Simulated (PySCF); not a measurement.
# A series of square pyramidal complexes of Different ions with NCH ligands

All values are computed with PySCF: state-averaged CASSCF of the d shell with SC-NEVPT2, spin-free X2C, triple-zeta basis on the metal and double-zeta on the ligands, mean-field spin-orbit coupling; model geometries with bond lengths from ionic radii.

```
     complex  point group  M–L / Å  L–M–L / ° (cis)  solvent
[Ti(NCH)5]2+          C4v     2.22           88–100     none
[Ag(NCH)5]2+          C4v     2.30           88–100     none
[Co(NCH)5]2+          C4v     2.10           88–100     none
 [V(NCH)5]2+          C4v     2.15           88–100     none
[Cu(NCH)5]2+          C4v     2.09           88–100     none
```

Question: Rank by the spin-orbit constant ζ, lowest first.
A. [Co(NCH)5]2+
B. [Ag(NCH)5]2+
C. [Cu(NCH)5]2+
D. [Ti(NCH)5]2+
E. [V(NCH)5]2+

Answer: D (112 cm⁻¹), E (163 cm⁻¹), A (515 cm⁻¹), C (806 cm⁻¹), B (1710 cm⁻¹).

Question: What are the ground states and moments?

Answer: 
```
     complex  shell  ground state (NEVPT2)  total orbital splitting (CASSCF fit) / cm⁻¹  μeff(300 K) / μB
[Ti(NCH)5]2+     d2                     3E                                        15227              2.95
[Ag(NCH)5]2+     d9                    2B1                                        10552              2.10
[Co(NCH)5]2+     d7                     4E                                         8892              5.35
 [V(NCH)5]2+     d3                    4B1                                        14661              3.85
[Cu(NCH)5]2+     d9                    2B1                                         7294              2.05
```

The square pyramidal shape is imposed. Real complexes may take another, with another ground state.

Run times: 5 timed runs behind this (inputs of 16 atoms) took 15 to 43 s of wall time each (median 30 s), on one thread of various Arm Neoverse and Intel Xeon processors. The hosts were shared with other jobs.
